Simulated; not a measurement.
Reactions of `N[Si](N)(O)[SiH3]`.

Gas-phase electronic energies from the program, PBE0-D4/def2-TZVP geometries. CCSD(T)/CBS adds triple-zeta CCSD(T) − MP2 to the extrapolated MP2 energy (def2 sets, frozen cores). This one scheme is used for every species. def2 core potentials past Kr. For Br, Ge, In, Se outer-core shells are correlated without core-valence functions, which leaves a few kJ/mol of doubt a bond. Scalar relativity is left out up to krypton. Each species was taken in one conformer, which may not be the lowest.

Problem. Order these by ΔE at CCSD(T)/CBS, lowest first. (Best estimate.)
A. `N[Si](N)(O)[SiH3]` + `COB(N)O` → `COB(N)O[SiH3]` + `N[SiH](N)O`
B. `N[Si](N)(O)[SiH3]` + `CO[SiH3]` → `CO[SiH2][SiH3]` + `N[SiH](N)O`
C. `N[Si](N)(O)[SiH3]` + `C=C` → `C=C[Si](N)(N)O` + SiH₄
D. `N[Si](N)(O)[SiH3]` + `[GeH3][SeH]` → `[SiH3][Se][GeH3]` + `N[SiH](N)O`
E. `N[Si](N)(O)[SiH3]` + `[OH][In]([SH])[Br]` → `[SiH3][O][In]([SH])[Br]` + `N[SiH](N)O`

Solution. E (-1.16 eV), A (-1.02 eV), D (-0.81 eV), C (-0.18 eV), B (-0.06 eV).

Largest T1 diagnostic: 0.013, for `[OH][In]([SH])[Br]`.

Wall times of runs on species here: PBE0-D4/def2-TZVP vibrational analysis (8 runs), 9 s to 2.9 min each. They ran on 2 to 4 threads of various AMD EPYC, Arm Neoverse and Intel Xeon processors (where recorded). Some shared hosts; development build.
